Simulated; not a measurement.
Basis sets compared for Cu(ox)(H2O)2 (C2H4CuO6). Charge 0, multiplicity 2. Geometry PBE-D4/def2-SVP. The program on 4 threads of AMD EPYC 9R45 on a shared host; times are rough, and most runs start from earlier orbitals.

| atom | x (Å) | y (Å) | z (Å) |
| --- | --- | --- | --- |
| Cu1 | 0.740 | 0.512 | 0.781 |
| O2 | -1.026 | -0.787 | 0.707 |
| C3 | -1.590 | -0.743 | -0.425 |
| O4 | -2.733 | -0.750 | -0.837 |
| C5 | -0.379 | -0.618 | -1.655 |
| O6 | -0.457 | -1.457 | -2.530 |
| O7 | 0.391 | 0.347 | -1.379 |
| O8 | 2.597 | 0.140 | 0.006 |
| H9 | 2.200 | 0.138 | -0.905 |
| H10 | 2.900 | -0.778 | 0.142 |
| O11 | -0.514 | 1.301 | 2.193 |
| H12 | -1.166 | 0.578 | 1.997 |
| H13 | -0.962 | 2.119 | 1.903 |

No other spin state of charge 0 was run.

Binding counts from free atoms (Cu doublet, O triplet, C triplet, H doublet) in the same basis, without a counterpoise term.

| level | functions | energy (Eh) | HOMO (eV) | LUMO (eV) | binding per atom (eV) | wall time |
| --- | --- | --- | --- | --- | --- | --- |
| PBE-D4/def2-SVP | 163 | -2169.1208 | -4.81 | -4.50 | 4.52 | 1.9 s |
| PBE0-D4/def2-SVP | 163 | -2169.0917 | -6.20 | -4.19 | 4.25 | 2.2 s |

Estimate the rows for PBE-D4/def2-TZVP (with forces), PBE0-D4/def2-TZVP.


```csv
level,functions,energy (Eh),HOMO (eV),LUMO (eV),binding per atom (eV),wall time
PBE-D4/def2-TZVP (with forces),317,-2169.9896,-5.30,-4.93,4.39,3.9 s
PBE0-D4/def2-TZVP,317,-2169.9492,-6.69,-4.46,4.14,8.5 s
```
